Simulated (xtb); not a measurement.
Intended: gallium atom (Ga), doublet (GFN-xTB shapes and energies of metal compounds can be far from the true ones), GFN2-xTB with ALPB(water) (xtb).

Here is a job for xtb.
```
$ xtb mol.xyz --gfn 2 --chrg 1 --uhf 1 --alpb water --json

# file mol.xyz
1

Ga     0.00000000     0.00000000     0.00000000
```

What the program printed (banner, timings and long lists left out):

```
   ID    Z sym.   atoms
    1   31 Ga     1

           -------------------------------------------------
          |                Calculation Setup                |
           -------------------------------------------------

           -------------------------------------------------
          |                 G F N 2 - x T B                 |
           -------------------------------------------------

      * Solvation model:               ALPB
        Solvent                        water
        Parameter file                 internal GFN2-xTB/ALPB
        Dielectric constant                8.0200E+01
        Reference state                gsolv [1 M gas/solution]
        Free energy shift                  1.0808E-03 Eh       6.7819E-01 kcal/mol
        Temperature                        2.9815E+02 K
        Density                            1.0000E+00 kg/L
        Solvent mass                       1.8000E+01 g/mol
        Interaction kernel             P16
        Born radius scaling (c1)           1.4744E+00
        Born radii integrator          GBOBC
        Born offset                        0.0000E+00 a0       0.0000E+00 AA
        H-bond correction              true
        Ion screening                  false
        Surface tension                    1.0000E-05 Eh       1.5569E+01 dyn/cm
        Grid points                               230 per atom

          ...................................................
          :                      SETUP                      :
          :.................................................:
          :  # basis functions                  10          :
          :  # atomic orbitals                   9          :
          :  # shells                            3          :
          :  # electrons                         2          :
          :  max. iterations                   250          :
          :  Hamiltonian                  GFN2-xTB          :
          :  restarted?                      false          :
          :  GBSA solvation                   true          :
          :  PC potential                    false          :
          :  electronic temp.          300.0000000     K    :
          :  accuracy                    1.0000000          :
          :  -> integral cutoff          0.2500000E+02      :
          :  -> integral neglect         0.1000000E-07      :
          :  -> SCF convergence          0.1000000E-05 Eh   :
[...]
         :: total energy              -0.876129968594 Eh    ::
[...]

         #    Occupation            Energy/Eh            Energy/eV
      -------------------------------------------------------------
         1        2.0000           -0.5929921             -16.1361 (HOMO)
         2                         -0.2993796              -8.1465 (LUMO)
         3                         -0.2993796              -8.1465
         4                         -0.2993796              -8.1465
         5                         -0.0920377              -2.5045
         6                         -0.0920377              -2.5045
         7                         -0.0920377              -2.5045
         8                         -0.0920377              -2.5045
         9                         -0.0920377              -2.5045
      -------------------------------------------------------------
                  HL-Gap            0.2936124 Eh            7.9896 eV
             Fermi-level           -0.4461859 Eh          -12.1413 eV

     #   Z          covCN         q      C6AA      α(0)
     1  31 Ga       0.000     1.000   439.125    53.069

 Mol. C6AA /au·bohr⁶  :        439.125005
 Mol. C8AA /au·bohr⁸  :      49365.630956
 Mol. α(0) /au        :         53.068942

Wiberg/Mayer (AO) data.
largest (>0.10) Wiberg bond orders for each atom

 ---------------------------------------------------------------------------
     #   Z sym  total        # sym  WBO       # sym  WBO       # sym  WBO
 ---------------------------------------------------------------------------
     1  31 Ga   0.000
 ---------------------------------------------------------------------------

molecular dipole:
                 x           y           z       tot (Debye)
 q only:        0.000       0.000       0.000
   full:        0.000       0.000       0.000       0.000
molecular quadrupole (traceless):
                xx          xy          yy          xz          yz          zz
 q only:        0.000       0.000       0.000       0.000       0.000       0.000
  q+dip:        0.000       0.000       0.000       0.000       0.000       0.000
   full:        0.000       0.000       0.000       0.000       0.000       0.000

           -------------------------------------------------
          | TOTAL ENERGY               -0.876129968594 Eh   |
          | GRADIENT NORM               0.000000000000 Eh/α |
          | HOMO-LUMO GAP               7.989600752413 eV   |
           -------------------------------------------------

normal termination of xtb
```

Find the mistake and give the fix.

The charge was typed as 1. The run ends without an error, but with the wrong result: -0.87613 Eh against -1.09032 Eh for the correct input (134.4 kcal/mol). Signs: gap 7.99 eV in place of 0.00 eV. Mend: --chrg 0.
```diff
-$ xtb mol.xyz --gfn 2 --chrg 1 --uhf 1 --alpb water --json
+$ xtb mol.xyz --gfn 2 --chrg 0 --uhf 1 --alpb water --json
```
